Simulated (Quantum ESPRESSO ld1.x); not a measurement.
Problem. These are the eigenvalues of the occupied orbitals of an atom or ion with whole-number occupations (eV). Calculated with ld1.x of Quantum ESPRESSO 7.5: scalar-relativistic Kohn-Sham, LDA (Slater exchange, VWN5 correlation), spin-polarised, spherical densities, point nucleus.

| orbital | eigenvalue |
|---|---|
| 1s up | -118078 |
| 1s down | -118077 |
| 2s up | -26034.9 |
| 2s down | -26004.2 |
| 2p up | -22547.5 |
| 2p down | -22520.9 |
| 3s up | -9820.98 |
| 3s down | -9783.87 |
| 3p up | -8828.35 |
| 3p down | -8792.26 |
| 3d up | -8063.58 |

Which element is it, and in what charge state? The configuration may be excited. Open shells, if any, are filled with parallel spins first.

Solution. Z = 91, protactinium, charge +68: Pa68+ in [Ar] 3d5. The list shows which subshells hold electrons but not how many an open one holds; the 1s level, -4339.3 hartree, gives Z - s = 93.2 by -(Z - s)^2/2, which with screening and relativity narrows Z to a few neighbours, and the depths of the outer levels then fix element, charge and occupations together.

The run behind this took 0.7 s of wall time on one thread (processor not recorded).
